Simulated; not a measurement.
`FC1OCN1[SiH3]` + `BO` → `BO[SiH3]` + `FC1NCO1`  (ligand exchange at the Si–N bond)

Program: an electronic-structure code. Geometries: PBE0-D4/def2-TZVP. ΔE: electronic, gas phase. CBS: MP2 limit from def2 TZ/QZ plus the TZ coupled-cluster correction, frozen cores. This one scheme is used for every species. DFT in def2-TZVPP. B3LYP here is the variant with VWN-RPA as its local correlation; programs differ in this.

```tsv
level	ΔE (kcal/mol)	difference from CCSD(T)/CBS
PBE-D4	-5.7	1.9
r2SCAN-D4	-7.4	0.2
PBE0-D4	-6.5	1.1
B3LYP-D4	-7.2	0.4
ωB97X-V	-7.6	0.0
ωB97M-V	-7.4	0.2
B2PLYP	-8.2	-0.6
PBE	-6.6	1.0
r2SCAN	-7.6	0.0
PBE0	-7.3	0.3
B3LYP	-8.5	-0.9
HF/def2-TZVPP	-11.1	-3.5
MP2/def2-TZVPP	-7.2	0.4
SCS-MP2/def2-TZVPP	-8.0	-0.4
CCSD/def2-TZVPP	-8.1	-0.5
CCSD(T)/def2-TZVPP	-7.6	0.0
HF/def2-QZVPP	-11.3	-3.7
MP2/def2-QZVPP	-7.3	0.3
SCS-MP2/def2-QZVPP	-8.1	-0.5
HF/CBS(def2)	-11.4	-3.8
MP2/CBS(def2)	-7.3	0.3
CCSD/CBS(def2)	-8.2	-0.6
CCSD(T)/CBS	-7.6	0
```

Largest T1 diagnostic among the species: 0.014.

The D4 term adds +1.4 kcal/mol with B3LYP and +0.8 kcal/mol with PBE0; it sums over pairs of atoms, weighted by their polarisabilities, and B3LYP, whose exchange is more repulsive, gets the larger term. In def2-TZVPP, CCSD(T) changes the Hartree–Fock value by +3.5 kcal/mol (the triples alone add +0.6 kcal/mol) and MP2 changes it by +3.9 kcal/mol. From PBE to PBE0 (25 % exact exchange), in def2-TZVPP and without D4, ΔE moves by −0.7 kcal/mol.

CCSD(T)/CBS has its own doubt, a few kJ/mol and more with outer-core shells, so smaller differences from it don't rank the levels.

Wall times of runs on species here (5 to 12 atoms): PBE-D4/def2-TZVPP single point (4 runs), 0.75 to 3.5 s each; r2SCAN-D4/def2-TZVPP single point (4 runs), 1.5 to 7.5 s each; PBE0-D4/def2-TZVP relaxation (4 runs), 3.9 to 50 s each; CCSD(T)/def2-TZVPP single point (4 runs), 2.5 s to 6 min each. They ran on 2 to 4 threads of Arm Neoverse V1 or Arm Neoverse V2 (where recorded). Some hosts were shared with other jobs. The program was a development build.
